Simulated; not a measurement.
Species: Cm2+. Configuration: [Xe] 4f14 5d10 5f10 6p6 (not the ground configuration). Method: scalar-relativistic Kohn-Sham, PBEsol, spin-polarised, spherical densities, finite nucleus; open shells are filled with parallel spins first (spin-orbit coupling, left out, can overturn this in heavy ions); Fermi nuclear charge, rms radius 5.8153 fm; computed with a radial shooting solver on a logarithmic mesh with Libxc functionals.

Normalised radial functions P(r) = r R(r), r in bohr:

```
   r/bohr * 5d down, o 5f up (the largest magnitude, 1.26, reaches the edge; | marks zero, & curves that meet)
 0.002283                             &
 0.003046                             &
 0.004095                             &
 0.005505                             &
 0.007401                             &
 0.009872                             &
  0.01327                             o*
  0.01784                             o*
   0.0238                             o *
    0.032                             o   *
  0.04302                             o     *
  0.05784                             |o       *
  0.07714                             | o        *
   0.1037                             |   o    *
   0.1394                             | *    o
   0.1875                    *        |         o
   0.2501             *               |         o
   0.3362                   *         |    o
    0.452                         o   |       *
   0.6077               o             |                        *
   0.8105         o                   |                          *
     1.09          o                  |                 *
    1.465              o              |      *
    1.954                   o         | *
    2.627                       o     *
    3.532                           o *
    4.749                            o*
```

5d down: eigenvalue -127.76 eV, 2 radial nodes at r = 0.147, 0.398 bohr, <r> = 0.808 bohr, 90 % of the charge inside 1.18 bohr. 5f up: eigenvalue -17.585 eV, 1 radial node at r = 0.401 bohr, <r> = 1.28 bohr, 90 % of the charge inside 2.08 bohr.

Timing: the calculation behind this took 0.31 s of wall time on one thread (processor not recorded).
